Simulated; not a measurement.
U IV, 89 electrons, occupied as [Rn] 5f(up 2.625, down 0.375) (fractional occupations, a model configuration).

Calculated with a radial shooting solver on a logarithmic mesh with Libxc functionals: non-relativistic Kohn-Sham, PBE, spin-polarised, spherical densities, point nucleus; relativity is left out, which matters for an element this heavy.

Energy parts (hartree):
| part | energy |
|---|---|
| total | -25667.1547 |
| kinetic | 25662.0228 |
| electron-nucleus | -60813.5519 |
| Hartree | 9918.9138 |
| exchange-correlation | -434.5394 |

Orbitals (lengths in bohr, moments of r in powers of bohr; <r^-3> diverges for s and p1/2; r(max) is where P^2 peaks):
orbital   occ.  eigenvalue (hartree)       <r^4>   r(max)  <r^-3>
1s down      1             -3692.375   3.278e-07  0.01091       -
1s up        1             -3692.375   3.278e-07  0.01091       -
2s up        1             -640.8856  0.00005131  0.05905       -
2s down      1             -640.8851  0.00005131  0.05905       -
2p up        3             -620.0534  0.00003181  0.04570   28130
2p down      3             -620.0531  0.00003181  0.04570   28130
3s up        1             -161.9994    0.001652   0.1596       -
3s down      1             -161.9883    0.001652   0.1596       -
3p up        3             -151.8159    0.001433   0.1495    6365
3p down      3             -151.8058    0.001433   0.1495    6366
3d up        5             -132.7939   0.0009152   0.1166    1158
3d down      5             -132.7866   0.0009151   0.1166    1158
4s up        1             -41.38980     0.03204   0.3482       -
4s down      1             -41.38578     0.03203   0.3482       -
4p up        3             -36.69435     0.03299   0.3449    1640
4p down      3             -36.69002     0.03297   0.3449    1640
4d up        5             -27.94387     0.03441   0.3324   273.5
4d down      5             -27.93856     0.03439   0.3324   273.5
4f up        7             -15.83126     0.03556   0.2824   70.11
4f down      7             -15.82264     0.03551   0.2825   70.11
5s up        1              -9.66292      0.5709   0.7179       -
5s down      1              -9.62176      0.5681   0.7173       -
5p up        3              -7.85333      0.6947   0.7404   387.2
5p down      3              -7.80925      0.6912   0.7396   389.0
5d up        5              -4.69840       1.156   0.7973   53.49
5d down      5              -4.64849       1.152   0.7960   53.79
6s up        1              -2.13401       13.50    1.535       -
6s down      1              -2.09589       13.87    1.542       -
6p up        3              -1.61765       21.13    1.676   65.71
6p down      3              -1.58674       21.87    1.685   63.82
5f up    2.625              -1.18698       7.120   0.9947   6.887
5f down  0.375              -1.13620       7.596   0.9932   6.825

The highest occupied level is 5f down at -30.918 eV. Summed over all electrons, <r^2> = 54.61 bohr^2, which gives a Langevin (diamagnetic) susceptibility term of -43.3 x 10^-6 cm^3/mol. The density falls to 0.001 e/bohr^3 at r = 3.64 bohr. Virial ratio -V/T = 2.00020. The electron density at the nucleus is 5.621e+05 e/bohr^3. The spin density at the nucleus is -0.149 e/bohr^3 (1s 0.002, 2s -0.102, 3s -0.313, 4s 0.133, 5s -1.709, 6s 1.841). Spin moment in Bohr magnetons: 2.25.

The run behind this took 0.35 s on one thread (processor not recorded).
